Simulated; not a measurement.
Pa, 91 electrons, occupied as [Rn] 5f1.25 6d1 7s2 7p0.75 (fractional occupations, a model configuration).

Calculated with a radial shooting solver on a logarithmic mesh with Libxc functionals: scalar-relativistic Kohn-Sham, BLYP, spin-unpolarised, spherical densities, point nucleus.

Energy parts (eV):
total: -740342.54
kinetic: 867940.17
electron-nucleus: -1871303.16
Hartree: 275636.58
exchange-correlation: -12616.13

Orbitals (lengths in bohr, moments of r in powers of bohr; <r^-3> diverges for s and p1/2; r(max) is where P^2 peaks; r(90%) holds 90 % of the orbital's charge):
orbital  occ.  eigenvalue (eV)  <r^-3>    r(max)  r(90%)       <r^4>
1s          2        -113069.0       -  0.008273  0.0256   2.068e-07
2s          2        -21056.35       -   0.04907  0.0909  0.00002849
2p          6        -17547.75   45390   0.04184  0.0885  0.00002573
3s          2        -5299.220       -    0.1388   0.221    0.001007
3p          6        -4323.075   10960    0.1414   0.231    0.001194
3d         10        -3464.725    1229    0.1155   0.217   0.0009208
4s          2        -1343.562       -    0.3094   0.466     0.02051
4p          6        -1024.744    2864    0.3304   0.506     0.02842
4d         10        -699.9238   291.9    0.3337   0.539     0.03593
4f         14        -353.8390   64.74    0.2907   0.562     0.04253
5s          2        -299.6157       -    0.6457   0.962      0.3775
5p          6        -201.7305   667.4    0.7176    1.09      0.6237
5d         10         -97.7440   54.97    0.8145    1.32       1.306
5f       1.25          -5.9941   5.108     1.097    2.42       17.30
6s          2         -49.3638       -     1.375    2.12       8.867
6p          6         -25.4462   111.7     1.635    2.63       21.00
6d          1          -4.0337   4.428     2.343    4.59       196.8
7s          2          -5.2159       -     3.372    5.65       440.3
7p       0.75          -1.6797   8.931     4.701    8.49        2253

The highest occupied level is 7p at -1.680 eV. The density falls to 0.001 e/bohr^3 at r = 5.59 bohr. Summed over all electrons, <r^2> = 122.6 bohr^2, which gives a Langevin (diamagnetic) susceptibility term of -97.1 x 10^-6 cm^3/mol.

The calculation behind this needed 0.16 s on one thread (processor not recorded).
